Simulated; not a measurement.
Reaction (redistribution): `C[SiH2]BCl` + `BC(O)O` → `BBCl` + `C[SiH2]C(O)O`

Computed with an electronic-structure code on PBE0-D4/def2-TZVP structures; ΔE is electronic, products minus reactants. CBS: MP2 limit from def2 TZ/QZ plus the TZ coupled-cluster correction, frozen cores. Functionals use def2-TZVPP. Each species was taken in one conformer, which may not be the lowest. Close contacts that the SMILES don't draw, and that count in the energies: O···B 1.66 Å in `BC(O)O`.

`C[SiH2]BCl`:

```xyz
10

C    -1.163   -0.870   -0.314
Si    0.142    0.439   -0.607
B     1.373    0.719    0.966
Cl    1.175   -0.211    2.429
H    -1.792   -0.602    0.538
H    -1.806   -0.988   -1.189
H    -0.699   -1.834   -0.097
H    -0.491    1.755   -0.921
H     0.991    0.083   -1.783
H     2.270    1.508    0.977
```

`BC(O)O`:

Cartesian coordinates in Å:
```
B -0.893 -0.635 -0.250
C 0.020 0.535 0.182
O 0.746 -0.828 -0.074
O 0.444 1.468 -0.693
H -1.488 -1.237 0.598
H -1.185 -0.739 -1.402
H 0.193 0.784 1.230
H 0.927 -1.254 0.772
H 1.236 1.907 -0.364
```

`BBCl`:

Z-matrix (Å, degrees):
```
B
B 1 1.654
H 1 1.198 2 121.6
H 1 1.198 2 121.7 3 179.5
Cl 2 1.753 1 117.9 3 -89.7
H 2 1.196 1 126.1 3 90.3
```

`C[SiH2]C(O)O`:

Z-matrix (Å, degrees):
```
C
Si 1 1.867
H 1 1.093 2 110.9
H 1 1.092 2 111.1 3 120.1
H 1 1.092 2 110.3 3 -119.8
C 2 1.910 1 109.3 3 65.3
H 2 1.487 1 111.2 3 -57.0
H 2 1.492 1 110.5 3 -178.5
O 6 1.413 2 111.4 1 63.2
O 6 1.403 2 108.3 1 -173.4
H 6 1.099 2 110.7 1 -51.7
H 9 0.963 6 107.7 2 58.1
H 10 0.964 6 108.2 2 176.7
```

| level | ΔE (eV) |
| --- | --- |
| B2PLYP | 0.09 |
| PBE | 0.27 |
| MP2/def2-TZVPP | 0.16 |
| HF/CBS(def2) | -0.28 |

**Question.** What does CCSD(T)/CBS give? (An estimate is asked.)

**Answer.** Computed: +0.10 eV. The listed levels differ from it by -0.01, 0.17, 0.06, -0.38 eV.

Largest T1 diagnostic among the species: 0.013.

From PBE to PBE0 (25 % exact exchange), in def2-TZVPP and without D4, ΔE moves by −0.09 eV. In def2-TZVPP, CCSD(T) changes the Hartree–Fock value by +0.40 eV (the triples alone add +0.08 eV) and MP2 changes it by +0.43 eV.

CCSD(T)/CBS has its own doubt, a few kJ/mol and more with outer-core shells, so smaller differences from it don't rank the levels.

Wall times of runs on species here (6 to 13 atoms): PBE0-D4/def2-TZVPP single point (4 runs), 1.4 to 2.7 s each on 2 to 4 threads; PBE0-D4/def2-TZVP relaxation (4 runs), 14 to 35 s each on 2 to 4 threads; CCSD(T)/def2-TZVPP single point (4 runs), 9 s to 2 min each on 2 to 4 threads; PBE0-D4/def2-TZVP vibrational analysis (3 runs), 34 to 98 s each on 2 threads. They ran on various Arm Neoverse and Intel Xeon processors. The hosts were shared, so the times are rough. The program was a development build.
